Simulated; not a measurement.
```yaml
crystal:
  periodic: [false, false, false]
  atoms:
    - {symbol: C, position_ang: [0.317313, 1.928038, 1.429486]}
    - {symbol: C, position_ang: [0.160364, 1.179469, 0.100412]}
    - {symbol: C, position_ang: [0.237839, 2.154527, -1.080439]}
    - {symbol: C, position_ang: [1.194143, 0.074721, -0.031705]}
    - {symbol: C, position_ang: [2.578428, 0.180463, -0.066774]}
    - {symbol: C, position_ang: [3.345042, -0.980771, -0.195664]}
    - {symbol: C, position_ang: [2.730468, -2.232116, -0.285947]}
    - {symbol: C, position_ang: [1.341033, -2.344021, -0.251802]}
    - {symbol: C, position_ang: [0.576695, -1.184903, -0.123502]}
    - {symbol: C, position_ang: [-0.872815, -0.993142, -0.060847]}
    - {symbol: C, position_ang: [-1.919766, -1.912785, -0.109838]}
    - {symbol: C, position_ang: [-3.230199, -1.443822, -0.026093]}
    - {symbol: C, position_ang: [-3.488950, -0.077053, 0.103385]}
    - {symbol: C, position_ang: [-2.439237, 0.844054, 0.152138]}
    - {symbol: C, position_ang: [-1.132031, 0.382334, 0.070159]}
    - {symbol: H, position_ang: [0.263303, 1.233814, 2.280889]}
    - {symbol: H, position_ang: [-0.477040, 2.681481, 1.548308]}
    - {symbol: H, position_ang: [1.286544, 2.449266, 1.470800]}
    - {symbol: H, position_ang: [0.125451, 1.623700, -2.037170]}
    - {symbol: H, position_ang: [-0.557381, 2.913282, -1.011842]}
    - {symbol: H, position_ang: [1.205900, 2.679476, -1.089270]}
    - {symbol: H, position_ang: [3.069408, 1.155052, 0.004350]}
    - {symbol: H, position_ang: [4.435145, -0.910015, -0.225084]}
    - {symbol: H, position_ang: [3.344763, -3.130260, -0.386545]}
    - {symbol: H, position_ang: [0.862545, -3.323918, -0.324098]}
    - {symbol: H, position_ang: [-1.719838, -2.982461, -0.210793]}
    - {symbol: H, position_ang: [-4.062866, -2.150546, -0.062790]}
    - {symbol: H, position_ang: [-4.521790, 0.274331, 0.166321]}
    - {symbol: H, position_ang: [-2.652501, 1.911808, 0.253956]}
basis:
  gaussian: {orbitals: def2-TZVP}
magnetization: {spin_polarized: true, initial_magnetization: 2}
hamiltonian: {xc: pbe0, dispersion: d4}
scf: {omitted_lower_state_checks: [starts]}
output: {orbitals: {seedname: orbitals}}
```

```sh
$ dft run in.yaml --threads 4 --pin off --events-out ev --progress --plain --max-ram 6963MiB
```

Question: Does this run fit into the memory that it is given?

Answer: No. It has 549 basis functions, and the program plans for 9 GiB where 7 GiB are given.

Cost: a run of the PBE0-D4/def2-TZVP single point behind this (29 atoms in its input) lasted 21 s of wall time on 4 threads of Arm Neoverse V2. The host was shared, and the program was a development build.
